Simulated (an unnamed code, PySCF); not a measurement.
Breaking the C2–H3 bond in CH4OSn (SMILES [CH3][Sn][OH]) (multiplicity 1 held, fragments rigid). Energies count from the point at 1.093 Å.
Geometry at that point (charge 0, multiplicity 1):
```xyz
7

Sn     0.022    -0.064     0.389
C      0.419     1.607    -0.982
H     -0.202     2.469    -0.726
H      0.201     1.288    -2.001
H      1.464     1.921    -0.912
O     -0.538    -1.251    -1.130
H     -0.799    -2.137    -0.857
```

Restricted levels (R-, RO-) in cc, def2 and unpolarised 6-31G sets keep to the state of the molecule at rest. Unrestricted levels (U-) break spin symmetry where that is lower. Active spaces are followed from a long bond inwards. Levels need not reach the same state.

Cores are frozen in the correlated methods. Filled d and f shells under p-block atoms count as core. Rows in 3-21G carry no dispersion term and start afresh at each structure; the Pople sets are all-electron and without relativity.

Programs: unnamed code; PySCF for 3-21G rows.  In def2 rows elements past Kr take small-core potentials, without spin–orbit coupling.

```json
[
 {"level": "R-HF/3-21G", "energy at R = 3.498 Å (kcal/mol)": "192.82"},
 {"level": "R-HF/def2-TZVPP", "energy at R = 3.498 Å (kcal/mol)": "174.56"},
 {"level": "U-r2SCAN/def2-TZVPP", "energy at R = 3.498 Å (kcal/mol)": "107.91"},
 {"level": "U-B3LYP/def2-TZVPP", "energy at R = 3.498 Å (kcal/mol)": "110.68"},
 {"level": "R-MP2/def2-TZVPP", "energy at R = 3.498 Å (kcal/mol)": "(withheld)"},
 {"level": "R-CCSD(T)/def2-TZVPP", "energy at R = 3.498 Å (kcal/mol)": "96.85"},
 {"level": "CASSCF(2,2)/def2-TZVPP", "energy at R = 3.498 Å (kcal/mol)": "98.81"},
 {"level": "FIC-MRCISD on CASSCF(2,2)/def2-TZVPP", "energy at R = 3.498 Å (kcal/mol)": "109.43"},
 {"level": "FIC-MRCISD+Q on CASSCF(2,2)/def2-TZVPP", "energy at R = 3.498 Å (kcal/mol)": "111.07"}
]
```

Task: Some entries are withheld; supply them.

Result: 
- R-MP2/def2-TZVPP, energy at R = 3.498 Å (kcal/mol): 151.09

Doubts at one or more of the structures used: a restricted determinant that unrestricted orbitals would lower (R-HF/3-21G, R-HF/def2-TZVPP, R-MP2/def2-TZVPP, R-CCSD(T)/def2-TZVPP); a spin-contaminated determinant (U-r2SCAN/def2-TZVPP, U-B3LYP/def2-TZVPP); other coupled-cluster roots lie near (R-CCSD(T)/def2-TZVPP); T1 above 0.05 (R-CCSD(T)/def2-TZVPP).

At 3.498 Å a closed-shell reference no longer describes the bond: the low R-CCSD(T) value (96.85 kcal/mol, against 111.07 from FIC-MRCISD+Q), like the far too high R-HF and R-MP2 values, is a failure of the method and not the bond's true energy.
